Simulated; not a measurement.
Db V, configuration [Hg] 5f14 6p5 6d1 6f1 (not the ground configuration). All-electron calculation, non-relativistic Kohn-Sham, SOGGA, spin-polarised, spherical densities, point nucleus; open shells are filled with parallel spins first (spin-orbit coupling, left out, can overturn this in heavy ions); relativity is left out, which matters for an element this heavy. Program: a radial shooting solver on a logarithmic mesh with Libxc functionals.

Unscreened Slater integrals over Kohn-Sham orbitals (cm^-1). They are taken over the spin-up orbitals. Empty in this configuration: 7s.

integral,value
"F0(6f,6f)",61444
"F2(6f,6f)",33259
"F4(6f,6f)",22212
"F6(6f,6f)",16446
"F0(6f,6d)",73617
"F2(6f,6d)",30582
"F4(6f,6d)",17989
"G1(6f,6d)",28382
"G3(6f,6d)",17795
"G5(6f,6d)",12762
"F0(6f,6p)",75978
"F2(6f,6p)",24437
"G2(6f,6p)",11176
"G4(6f,6p)",7815.4
"F0(6f,5f)",79124
"F2(6f,5f)",12504
"F4(6f,5f)",4803.7
"F6(6f,5f)",2851.9
"G0(6f,5f)",2818.3
"G2(6f,5f)",3262.6
"G4(6f,5f)",2602.0
"G6(6f,5f)",2066.8
"F0(6f,7s)",64946
"G3(6f,7s)",26656
"F0(6d,6d)",107350
"F2(6d,6d)",58701
"F4(6d,6d)",39856
"F0(6d,6p)",118330
"F2(6d,6p)",62044
"G1(6d,6p)",74595
"G3(6d,6p)",47205
"F0(6d,5f)",132080
"F2(6d,5f)",40673
"F4(6d,5f)",20567
"G1(6d,5f)",15020
"G3(6d,5f)",13324
"G5(6d,5f)",10676
"F0(6d,7s)",80011
"G2(6d,7s)",16195
"F0(6p,6p)",135150
"F2(6p,6p)",74828
"F0(6p,5f)",159960
"F2(6p,5f)",61082
"G2(6p,5f)",27569
"G4(6p,5f)",22213
"F0(6p,7s)",83518
"G1(6p,7s)",7147.9
"F0(5f,5f)",236040
"F2(5f,5f)",119600
"F4(5f,5f)",79221
"F6(5f,5f)",58642
"F0(5f,7s)",88990
"G3(5f,7s)",4131.1
"F0(7s,7s)",69256

Derived for the open shells (J is the average intra-shell exchange parameter used in DFT+U). 6p: J = F2/5 = 14970 cm^-1. 6d: Racah B = F2/49 - 5 F4/441 = 746.1 cm^-1, C = 35 F4/441 = 3163 cm^-1, C/B = 4.24, F4/F2 = 0.679, J = (F2 + F4)/14 = 7040 cm^-1. 6f: F4/F2 = 0.668, F6/F2 = 0.494, J = (286 F2 + 195 F4 + 250 F6)/6435 = 2790 cm^-1.

The run behind this took 0.36 s of wall time on one thread (processor not recorded).
